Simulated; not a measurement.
These are frozen-core CCSD(T)/cc-pVTZ // PBE0-D3(BJ)/def2-TZVP run with values and carry that method's errors. The geometry is that of the parent before the electron was removed.

Input:
```yaml
crystal:
  periodic: [false, false, false]
  atoms:
    - { symbol: C, position_ang: [1.743423, -0.216665, 0.012034] }
    - { symbol: C, position_ang: [0.548533, -0.051319, -0.024157] }
    - { symbol: Si, position_ang: [-1.238466, 0.175908, -0.045059] }
    - { symbol: O, position_ang: [-2.009069, 0.914115, -1.119646] }
    - { symbol: H, position_ang: [2.800755, -0.358168, 0.035881] }
    - { symbol: H, position_ang: [-1.845177, -0.46387, 1.140949] }
basis:
  gaussian: { orbitals: cc-pVTZ }
correlation:
  method: ccsd_t
total_charge: 1
magnetization:
  spin_polarized: true
  initial_magnetization: 1
```

Output:

```
WARN dft: RAYON_NUM_THREADS=2 ignored (pool sized by the plan → 2); use --threads N
Functional definition: HF
894 factors; integrals over basis functions are off by at most 1.1e-3 eV
mean field evaluation 1: about -11970.9367 eV, gradient 4.9e1 eV
mean field evaluation 2: about -11970.9516 eV, gradient 4.9e1 eV
mean field evaluation 4: about -11980.2042 eV, gradient 1.1e1 eV
mean field evaluation 8: about -11981.1129 eV, gradient 1.9e0 eV
mean field evaluation 16: about -11981.6712 eV, gradient 1.0e-2 eV
mean field evaluation 32: about -11980.9645 eV, gradient 3.5e-1 eV
mean field evaluation 64: about -11983.3762 eV, gradient 2.1e-1 eV
mean field evaluation 96: about -11983.3762 eV, gradient 9.3e-2 eV
mean field evaluation 128: about -11981.6645 eV, gradient 4.3e-1 eV
mean field evaluation 160: about -11979.4534 eV, gradient 1.0e1 eV
mean field evaluation 192: about -11981.5443 eV, gradient 5.9e-1 eV
mean field evaluation 224: about -11981.4855 eV, gradient 2.7e-1 eV
mean field evaluation 256: about -11981.2572 eV, gradient 5.1e0 eV
mean field evaluation 288: about -11982.8650 eV, gradient 3.2e-1 eV
mean field evaluation 320: about -11981.4726 eV, gradient 3.4e-1 eV
mean field evaluation 352: about -11981.5076 eV, gradient 9.4e-1 eV
mean field evaluation 384: about -11981.3452 eV, gradient 1.7e0 eV
mean field evaluation 416: about -11979.9744 eV, gradient 1.3e-2 eV
mean field evaluation 448: about -11979.5863 eV, gradient 1.0e1 eV
mean field evaluation 480: about -11981.4518 eV, gradient 1.0e0 eV
mean field evaluation 512: about -11982.8675 eV, gradient 3.5e-1 eV
mean field evaluation 544: about -11981.4810 eV, gradient 2.5e-1 eV
mean field evaluation 576: about -11981.0587 eV, gradient 5.6e0 eV
mean field evaluation 608: about -11981.5582 eV, gradient 2.1e-4 eV
mean field -11983.37876583 eV, -440.3810470183 hartree, gradient 2.3e-6 eV, S^2 0.762960; 16 other end points of the search recorded, 0 dependent functions left out
determinant -11983.37876583 eV, -440.3810470183 hartree, with singles and doubles -11999.68066938 eV, -440.9801309240 hartree
determinant -11982.88211079 eV, -440.3627952823 hartree, with singles and doubles -11999.09387238 eV, -440.9585665321 hartree
determinant -11981.67119481 eV, -440.3182949407 hartree, with singles and doubles -11998.49213816 eV, -440.9364532074 hartree
determinant -11981.55823148 eV, -440.3141436152 hartree, with singles and doubles -11998.70513589 eV, -440.9442807296 hartree
determinant -11981.46485072 eV, -440.3107119354 hartree, with singles and doubles -11997.93062464 eV, -440.9158179659 hartree
determinant -11980.98834974 eV, -440.2932008475 hartree, with singles and doubles -11998.51729261 eV, -440.9373776165 hartree
determinant -11980.00082785 eV, -440.2569100872 hartree, with singles and doubles -11995.22950015 eV, -440.8165534719 hartree
determinant -11979.97440378 eV, -440.2559390205 hartree, with singles and doubles -11995.19209190 eV, -440.8151787442 hartree
8 core orbitals not correlated
reference -11983.37876583 eV, -440.3810470183 hartree; 10, 9 occupied and 134, 135 virtual orbitals, 894 factors
second order -15.37482114 eV of doubles, -0.00000000 eV of singles
cycle   1  -16.11301348 eV  change    -1.4e0 eV  update   2.5e-2
cycle   2  -16.16139799 eV  change   -4.8e-2 eV  update   6.4e-3
cycle   3  -16.15691326 eV  change    4.5e-3 eV  update   3.3e-3
cycle   4  -16.16021024 eV  change   -3.3e-3 eV  update   2.3e-3
cycle   5  -16.16231319 eV  change   -2.1e-3 eV  update   1.3e-3
cycle   6  -16.16290559 eV  change   -5.9e-4 eV  update   7.2e-4
cycle   7  -16.16352951 eV  change   -6.2e-4 eV  update   2.9e-4
cycle   8  -16.16376244 eV  change   -2.3e-4 eV  update   1.8e-4
cycle   9  -16.16377152 eV  change   -9.1e-6 eV  update   1.3e-4
cycle  10  -16.16377511 eV  change   -3.6e-6 eV  update   9.8e-5
cycle  11  -16.16378836 eV  change   -1.3e-5 eV  update   7.0e-5
cycle  12  -16.16373141 eV  change    5.7e-5 eV  update   4.4e-5
cycle  13  -16.16374755 eV  change   -1.6e-5 eV  update   3.1e-5
cycle  14  -16.16372704 eV  change    2.1e-5 eV  update   2.3e-5
perturbative correction -0.77327239 eV, -0.0284172363 hartree
Total energy: -12000.31576526 eV, -441.0034702670 hartree
```

Cost: roughly 2.5 core-minutes.
